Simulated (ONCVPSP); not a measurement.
Pt (Z = 78): ONCV pseudisation with PBE, scalar-relativistic reference atom.

The input file (ONCVPSP 4.0.1):

```
# ATOM AND REFERENCE CONFIGURATION
# atsym  z   nc   nv     iexc    psfile
  Pt 78.00   12    3        4      upf
#
#   n    l    f
    1    0    2.00
    2    0    2.00
    2    1    6.00
    3    0    2.00
    3    1    6.00
    3    2   10.00
    4    0    2.00
    4    1    6.00
    4    2   10.00
    4    3   14.00
    5    0    2.00
    5    1    6.00
    5    2    9.00
    6    0    0.50
    6    1    0.50
#
# PSEUDOPOTENTIAL AND OPTIMIZATION
# lmax
    2
#
#   l,   rc,      ep,       ncon, nbas, qcut
    0    2.00    0.00    4    7    2.70
    1    2.65    0.00    5   10    3.30
    2    2.05    0.00    3    8    6.80
#
# LOCAL POTENTIAL
# lloc, lpopt,  rc(5),   dvloc0
    4    3    1.90    0.00
#
# VANDERBILT-KLEINMAN-BYLANDER PROJECTORs
# l, nproj, debl
    0    2    1.70
    1    1    1.30
    2    2    2.80
#
# MODEL CORE CHARGE
# icmod, fcfact, rcfact
    3    4.00    1.00
#
# LOG DERIVATIVE ANALYSIS
# epsh1, epsh2, depsh
   -2.00    5.00    0.02
#
# OUTPUT GRID
# rlmax, drl
    6.00    0.01
#
# TEST CONFIGURATIONS
# ncnf
    4
# nvcnf
#   n    l    f
    3
    5    2    9.00
    6    0    1.00
    6    1    0.00
#
    3
    5    2    9.00
    6    0    0.00
    6    1    0.00
#
    3
    5    2    8.00
    6    0    0.00
    6    1    0.00
#
    3
    5    2    8.00
    6    0    1.00
    6    1    0.00
#
```

Command:

```bash
oncvpsp.x < Pt.dat > Pt.out
```

Resulting log (shortened: citation, most of the input echo, consistency checks and plot data are left out):

```
ONCVPSP  (Optimized Norm-Conservinng Vanderbilt PSeudopotential)
scalar-relativistic version 4.0.1

#   n    l    f        energy (Ha)
    1    0    2.00    -2.8826297E+03
    2    0    2.00    -5.0642458E+02
    2    1    6.00    -4.3882797E+02
    3    0    2.00    -1.1898576E+02
    3    1    6.00    -9.9304615E+01
    3    2   10.00    -7.7983402E+01
    4    0    2.00    -2.5599643E+01
    4    1    6.00    -1.9146800E+01
    4    2   10.00    -1.1315421E+01
    4    3   14.00    -2.6148221E+00
    5    0    2.00    -3.7818879E+00
    5    1    6.00    -2.0992896E+00
    5    2    9.00    -2.6454095E-01
    6    0    0.50    -2.3739090E-01
    6    1    0.50    -5.1568919E-02

Reference configufation results
  iterations    27
  all-electron total energy (Ha)   -1.84134251D+04

Begin loop to  construct optimized pseudo wave functions
and semi-local pseudopoentials for all angular momenta

   Wellstate for l =  0  n =  7
     eigenvalue =   1.4626
     asymptotic potential =   1.9626
     half-point radius =  3.2472

Calculating optimized projector #   1

 for l=   0

    Fraction of norm inside rc  0.195312
    Optimizing pswf for qcut=   2.70 a_B^-1,  ecut=   3.64 Ha
    Residual kinetic energy error=  2.69D-03 Ha

    Energy error per electron        Cutoff
         Ha          eV             Ha
         0.01000     0.27211        2.69
         0.00100     0.02721        6.45
         0.00010     0.00272       26.33
         0.00001     0.00027       34.66

Calculating optimized projector #   2

 for l=   0

    Fraction of norm inside rc  0.222252
    Optimizing pswf for qcut=   2.70 a_B^-1,  ecut=   3.64 Ha
    Residual kinetic energy error=  9.98D-02 Ha

    Energy error per electron        Cutoff
         Ha          eV             Ha
         0.01000     0.27211       19.44
         0.00100     0.02721       40.55
         0.00010     0.00272       47.14
         0.00001     0.00027       64.01

Calculating optimized projector #   1

 for l=   1

    Fraction of norm inside rc  0.119085
    Optimizing pswf for qcut=   3.30 a_B^-1,  ecut=   5.45 Ha
    Residual kinetic energy error=  3.39D-05 Ha

    Energy error per electron        Cutoff
         Ha          eV             Ha
         0.01000     0.27211        0.61
         0.00100     0.02721        2.61
         0.00010     0.00272        4.18
         0.00001     0.00027       33.54

   Wellstate for l =  2  n =  7
     eigenvalue =   2.5355
     asymptotic potential =   3.0355
     half-point radius =  3.5416

Calculating optimized projector #   1

 for l=   2

    Fraction of norm inside rc  0.751750
    Optimizing pswf for qcut=   6.80 a_B^-1,  ecut=  23.12 Ha
    Residual kinetic energy error=  2.03D-06 Ha

    Energy error per electron        Cutoff
         Ha          eV             Ha
         0.01000     0.27211       13.26
         0.00100     0.02721       16.71
         0.00010     0.00272       19.29
         0.00001     0.00027       21.92

Calculating optimized projector #   2

 for l=   2

    Fraction of norm inside rc  0.175542
    Optimizing pswf for qcut=   6.80 a_B^-1,  ecut=  23.12 Ha
    Residual kinetic energy error=  1.01D-05 Ha

    Energy error per electron        Cutoff
         Ha          eV             Ha
         0.01000     0.27211       14.81
         0.00100     0.02721       18.23
         0.00010     0.00272       20.89
         0.00001     0.00027       23.74

Construct Vanderbilt / Kleinmman-Bylander projectors

B matrix Hermiticity error, ll=   0
   1   2    1.3436E-04

  Orthonormal projector coefficients  1.1487E+01  1.7705E+00

B matrix Hermiticity error, ll=   2
   1   2   -3.2126E-04

  Orthonormal projector coefficients -2.0247E+00 -3.8018E-01

Model core correction analysis
  based on d2Exc/dn_idn_j

d2excae - all-electron derivatives

   -1.719494D-02   -1.081348D-02   -4.156314D-03
   -1.081256D-02   -2.526621D-02   -1.763097D-02
   -4.155426D-03   -1.762961D-02   -2.785555D-02

d2excps - pseudofunction derivatives with no core correction

   -2.575158D-02   -1.239299D-02   -4.498437D-03
   -1.239158D-02   -2.630408D-02   -1.807058D-02
   -4.497476D-03   -1.806981D-02   -2.807455D-02

rms 2nd derivative error    2.980501E-03

rmatch, rhocmatch    1.3018    3.9108

Teter function model core charge with specified parameters

d2excps - pseudofunction derivatives with core correction

   -2.335852D-02   -1.234942D-02   -4.498180D-03
   -1.234804D-02   -2.632373D-02   -1.807346D-02
   -4.497224D-03   -1.807270D-02   -2.807454D-02

rms 2nd derivative error    2.223579E-03

Pseudoatom total energy  -26.142847

Diagnostic tests using Vanderbilt-Kleinman-Bylander pseudopotentials
  1 or more projectors used as specified by nproj input data

   l    rcore       rmatch      e in        delta e   norm test  slope test

   0   2.0026480   2.0634527  -0.2373909   0.0000000   1.0000237   1.0000160
   0   2.0026480   2.0634527   1.4626091   0.0000051   1.0006768   1.0006768

   1   2.6528318   2.7333775  -0.0515689   0.0000003   1.0000037   1.0000008

   2   2.0511459   2.1134231  -0.2645409  -0.0000175   1.0000919   1.0000656
   2   2.0511459   2.1134231   2.5354591   0.0000279   1.0001785   1.0001785

 Testing for bound ghosts
   n   l    E NL Schr. Eq   E Basis Diag.   E Cutoff

   1   0       -0.237391       -0.226309     46.28

   2   1       -0.051569       -0.033195     55.77

   3   2       -0.264558       -0.263877     81.98

 Testing for highly-localized positive-energy ghosts
       l    <radius>/rc     E Basis Diag.   E Cutoff

       0        0.290541        1.677976     46.28  WARNING - GHOST(+)

Test configuration 0

   n   l     f        eae           eps        diff
   1   0  2.0000-2882.62970970
   2   0  2.0000 -506.42458431
   2   1  6.0000 -438.82796955
   3   0  2.0000 -118.98576128
   3   1  6.0000  -99.30461538
   3   2 10.0000  -77.98340237
   4   0  2.0000  -25.59964292
   4   1  6.0000  -19.14679978
   4   2 10.0000  -11.31542106
   4   3 14.0000   -2.61482213
   5   0  2.0000   -3.78188788
   5   1  6.0000   -2.09928959
   5   2  9.0000   -0.26454095   -0.26455842   -1.75D-05
   6   0  0.5000   -0.23739090   -0.23739086    4.54D-08
   6   1  0.5000   -0.05156892   -0.05156864    2.81D-07

    Total energies and differences
      AE_ref= -1.84134251D+04  AE_tst= -1.84134251D+04  dif=  0.00D+00
      PS_ref= -2.61428467D+01  PS_tst= -2.61428467D+01  dif=  0.00D+00
      PSP excitation error=  0.00D+00

Test configuration 1

   n   l     f        eae           eps        diff
   1   0  2.0000-2882.58977367
   2   0  2.0000 -506.38549181
   2   1  6.0000 -438.78887724
   3   0  2.0000 -118.94638657
   3   1  6.0000  -99.26524108
   3   2 10.0000  -77.94410828
   4   0  2.0000  -25.56009571
   4   1  6.0000  -19.10726267
   4   2 10.0000  -11.27592159
   4   3 14.0000   -2.57529182
   5   0  2.0000   -3.74179352
   5   1  6.0000   -2.05865417
   5   2  9.0000   -0.22568882   -0.22584478   -1.56D-04
   6   0  1.0000   -0.20797764   -0.20802072   -4.31D-05

    Total energies and differences
      AE_ref= -1.84134251D+04  AE_tst= -1.84135155D+04  dif= -9.04D-02
      PS_ref= -2.61428467D+01  PS_tst= -2.62333214D+01  dif= -9.05D-02
      PSP excitation error=  4.77D-05

Test configuration 2

   n   l     f        eae           eps        diff
   1   0  2.0000-2882.89240984
   2   0  2.0000 -506.68531004
   2   1  6.0000 -439.08875233
   3   0  2.0000 -119.24688898
   3   1  6.0000  -99.56574982
   3   2 10.0000  -78.24436605
   4   0  2.0000  -25.86106209
   4   1  6.0000  -19.40820667
   4   2 10.0000  -11.57675623
   4   3 14.0000   -2.87621042
   5   0  2.0000   -4.04436786
   5   1  6.0000   -2.36315234
   5   2  9.0000   -0.52566799   -0.52460849    1.06D-03

    Total energies and differences
      AE_ref= -1.84134251D+04  AE_tst= -1.84131776D+04  dif=  2.47D-01
      PS_ref= -2.61428467D+01  PS_tst= -2.58953654D+01  dif=  2.47D-01
      PSP excitation error= -2.40D-05

Test configuration 3

psatom: WARNING lschvkbb convergence error n,l,iter=   2   1   4
ea(ii),et,emin,emax -5.588323E-02 -6.147156E-02 -6.147156E-02 -6.147156E-02
run_config: WARNING for fully non-local PS atom, stg. 1
 WARNING no output for configuration 4

Test configuration 4

   n   l     f        eae           eps        diff
   1   0  2.0000-2883.00783726
   2   0  2.0000 -506.80541931
   2   1  6.0000 -439.20875058
   3   0  2.0000 -119.36567916
   3   1  6.0000  -99.68452733
   3   2 10.0000  -78.36359487
   4   0  2.0000  -25.97908251
   4   1  6.0000  -19.52626521
   4   2 10.0000  -11.69499625
   4   3 14.0000   -2.99417303
   5   0  2.0000   -4.15778823
   5   1  6.0000   -2.46965149
   5   2  8.0000   -0.60637712   -0.60764027   -1.26D-03
   6   0  1.0000   -0.51326509   -0.51230052    9.65D-04

    Total energies and differences
      AE_ref= -1.84134251D+04  AE_tst= -1.84131051D+04  dif=  3.20D-01
      PS_ref= -2.61428467D+01  PS_tst= -2.58223360D+01  dif=  3.21D-01
      PSP excitation error= -5.44D-04
```

The run took about 4.3 s on one core of a shared server CPU.
